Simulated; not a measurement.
Np LIX, 35 electrons, occupied as [Ar] 3d10 4s2 4p5. Calculated with a radial shooting solver on a logarithmic mesh with Libxc functionals: scalar-relativistic Kohn-Sham, BLYP, spin-polarised, spherical densities, point nucleus; open shells are filled with parallel spins first (spin-orbit coupling, left out, can overturn this in heavy ions).

Radial electron density D(r) = 4 pi r^2 rho(r):

| r (bohr) | D(r) (e/bohr) | spin D(r) |
|---|---|---|
| 0.0007654 | 16.73 | -0.0000533 |
| 0.000863 | 19.58 | -0.0000391 |
| 0.000973 | 22.86 | -0.0000113 |
| 0.001097 | 26.62 | 0.0000376 |
| 0.001237 | 30.91 | 0.000119 |
| 0.001395 | 35.76 | 0.000248 |
| 0.00156 | 40.84 | 0.000433 |
| 0.001759 | 46.88 | 0.000734 |
| 0.001983 | 53.56 | 0.00119 |
| 0.002236 | 60.86 | 0.00187 |
| 0.002521 | 68.73 | 0.00287 |
| 0.002842 | 77.08 | 0.00435 |
| 0.003179 | 85.19 | 0.00633 |
| 0.003585 | 94.05 | 0.00937 |
| 0.004042 | 102.8 | 0.0138 |
| 0.004557 | 111.2 | 0.0200 |
| 0.005138 | 118.9 | 0.0289 |
| 0.005793 | 125.5 | 0.0413 |
| 0.006479 | 130.3 | 0.0572 |
| 0.007306 | 133.6 | 0.0804 |
| 0.008237 | 135.0 | 0.112 |
| 0.009287 | 134.2 | 0.154 |
| 0.01047 | 131.6 | 0.208 |
| 0.01171 | 128.0 | 0.272 |
| 0.01321 | 123.6 | 0.357 |
| 0.01489 | 120.0 | 0.458 |
| 0.01679 | 118.2 | 0.574 |
| 0.01893 | 119.7 | 0.697 |
| 0.02134 | 125.3 | 0.818 |
| 0.02387 | 134.2 | 0.912 |
| 0.02691 | 146.9 | 0.974 |
| 0.03035 | 160.7 | 0.972 |
| 0.03421 | 172.8 | 0.887 |
| 0.03858 | 179.8 | 0.712 |
| 0.04349 | 179.5 | 0.469 |
| 0.04865 | 172.2 | 0.227 |
| 0.05485 | 158.9 | 0.0350 |
| 0.06185 | 144.4 | 0.0108 |
| 0.06973 | 134.4 | 0.233 |
| 0.07862 | 133.1 | 0.701 |
| 0.08794 | 140.2 | 1.26 |
| 0.09915 | 152.4 | 1.75 |
| 0.1118 | 161.4 | 1.89 |
| 0.126 | 159.2 | 1.53 |
| 0.1421 | 142.2 | 0.790 |
| 0.1602 | 114.2 | 0.121 |
| 0.1792 | 86.25 | 0.0494 |
| 0.2021 | 62.77 | 0.871 |
| 0.2278 | 49.76 | 2.42 |
| 0.2569 | 44.30 | 4.00 |
| 0.2896 | 40.06 | 4.79 |
| 0.3266 | 32.68 | 4.45 |
| 0.3653 | 23.16 | 3.35 |
| 0.4118 | 13.11 | 1.98 |
| 0.4643 | 5.899 | 0.919 |
| 0.5236 | 2.066 | 0.330 |
| 0.5903 | 0.5507 | 0.0901 |
| 0.6656 | 0.1092 | 0.0182 |
| 0.7444 | 0.01810 | 0.00306 |
| 0.8394 | 0.001850 | 0.000318 |
| 0.9464 | 0.0001216 | 0.0000212 |

D(r) has 3 maxima, at r = 0.00837, 0.0408, 0.116 bohr, and minima at 0.0169, 0.0749 bohr, inside which lie 1.83, 10.74 electrons.

The calculation behind this needed 0.15 s on one thread (processor not recorded).
